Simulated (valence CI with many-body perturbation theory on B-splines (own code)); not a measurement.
**Energy levels of Ra64+**

Calculated by valence CI with perturbative core correlation (CI+MBPT): six valence electrons over a frozen Dirac-Fock core [Ar], radial functions for each j: 7 s, 7 p, 8 d, 6 f, 4 g, 1 h, with the one-electron correlation potential Σ1 (screened to all orders), the two-electron term Σ2, the three-electron term Σ3, Breit, model QED; selected single and double excitations, second order for the rest, scaled by the run's own slope (own B-spline code, finite nucleus).

No measured spectrum was set against this ion. As an estimate, large intervals hold to a few tenths of a per cent, small ones and those within an open d or f shell to about a per cent. Core correlation moves these levels by up to 21000 cm⁻¹, and in measured spectra 5 to 20 % of such shifts remained as error; rates that hang on mixing are uncertain with them. Among the levels kept, up to 880 cm⁻¹ of a level comes from second order outside the variational space, and about a tenth of that is noise between levels of different J, which matters for small intervals. The list stops below the first excitations out of the core. Only levels of the ground parity were solved; by the run's estimate the other parity begins above the list, which can be wrong where configurations are misplaced.

Levels 1 to 21 of 21, with energies above the lowest level, (3d3/2^4 3d5/2^2) J=4. "Leading %" is the weight of the configuration and term that name the level; weights of strongly mixed levels are sums over their largest components and can fall short, and the name can then belong to a minority configuration. In the jj column 3d3/2^4 stands for four electrons in 3d with j = 3/2. Lifetimes count E1, E2, E3, M1 and M2 decay at the calculated energies, and are blank where another channel may lead or the interval is too uncertain; long ones can be off by a factor of two.

| No. | Configuration | Term | J | E (eV) | Leading % | Lifetime | Second component | Leading jj |
| --- | --- | --- | --- | --- | --- | --- | --- | --- |
| 1 | 3d6 | 3F | 4 | 0.00 | 42 |  | 25 % 3d6 5D | 3d3/2^4 3d5/2^2 (99 %) |
| 2 | 3d6 | 3P | 2 | 10.52 | 37 | 21.7 s | 22 % 3d6 3D | 3d3/2^4 3d5/2^2 (99 %) |
| 3 | 3d6 | 3P | 0 | 35.69 | 58 | 72.4 ms | 31 % 3d6 1S | 3d3/2^4 3d5/2^2 (98 %) |
| 4 | 3d6 | 5D | 3 | 151.68 | 55 | 22.0 ns | 29 % 3d6 3F | 3d3/2^3 3d5/2^3 (99 %) |
| 5 | 3d6 | 5D | 4 | 151.94 | 46 | 25.6 ns | 23 % 3d6 3H | 3d3/2^3 3d5/2^3 (99 %) |
| 6 | 3d6 | 5D | 1 | 158.22 | 41 | 19.2 ns | 32 % 3d6 3P | 3d3/2^3 3d5/2^3 (99 %) |
| 7 | 3d6 | 3H | 6 | 160.65 | 64 | 853 μs | 36 % 3d6 1I | 3d3/2^3 3d5/2^3 (100 %) |
| 8 | 3d6 | 3G | 5 | 161.21 | 62 | 120 ns | 38 % 3d6 3H | 3d3/2^3 3d5/2^3 (100 %) |
| 9 | 3d6 | 3F | 2 | 171.07 | 46 | 40.8 ns | 26 % 3d6 3P | 3d3/2^3 3d5/2^3 (99 %) |
| 10 | 3d6 | 3D | 3 | 172.85 | 34 | 71.7 ns | 24 % 3d6 3G | 3d3/2^3 3d5/2^3 (100 %) |
| 11 | 3d6 | 3P | 0 | 183.48 | 56 |  | 38 % 3d6 1S | 3d3/2^3 3d5/2^3 (97 %) |
| 12 | 3d6 | 1G | 4 | 190.64 | 49 | 2.28 μs | 24 % 3d6 3F | 3d3/2^3 3d5/2^3 (99 %) |
| 13 | 3d6 | 3P | 1 | 192.53 | 73 | 52.1 ns | 22 % 3d6 3D | 3d3/2^3 3d5/2^3 (99 %) |
| 14 | 3d6 | 1D | 2 | 193.12 | 28 | 312 ns | 25 % 3d6 3D | 3d3/2^3 3d5/2^3 (98 %) |
| 15 | 3d6 | 3F | 3 | 193.25 | 58 | 104 ns | 36 % 3d6 1F | 3d3/2^3 3d5/2^3 (100 %) |
| 16 | 3d6 | 5D | 2 | 309.47 | 66 | 11.1 ns | 21 % 3d6 3P | 3d3/2^2 3d5/2^4 (99 %) |
| 17 | 3d6 | 5D | 0 | 312.84 | 67 | 9.89 ns | 31 % 3d6 1S | 3d3/2^2 3d5/2^4 (99 %) |
| 18 | 3d6 | 3H | 4 | 315.64 | 42 | 14.4 ns | 34 % 3d6 3F | 3d3/2^2 3d5/2^4 (100 %) |
| 19 | 3d6 | 5D | 3 | 319.67 | 37 | 15.1 ns | 17 % 3d6 3D | 3d3/2^2 3d5/2^4 (98 %) |
| 20 | 3d6 | 3H | 5 | 320.61 | 62 | 24.0 ns | 38 % 3d6 3G | 3d3/2^2 3d5/2^4 (100 %) |
| 21 | 3d6 | 1I | 6 | 323.82 | 64 | 43.1 ns | 36 % 3d6 3H | 3d3/2^2 3d5/2^4 (100 %) |

The ionisation energy to 3d5 2D_5/2 of the next ion comes out as 7221.9 eV (NIST: 7222 ± 24 eV (theoretical)). All 21 levels together are meant to be complete up to 326.51 eV.

Timing: the calculation behind this took 3.1 min of wall time on one thread of Intel Xeon at 2.3 GHz. The host was shared, so the time is rough.
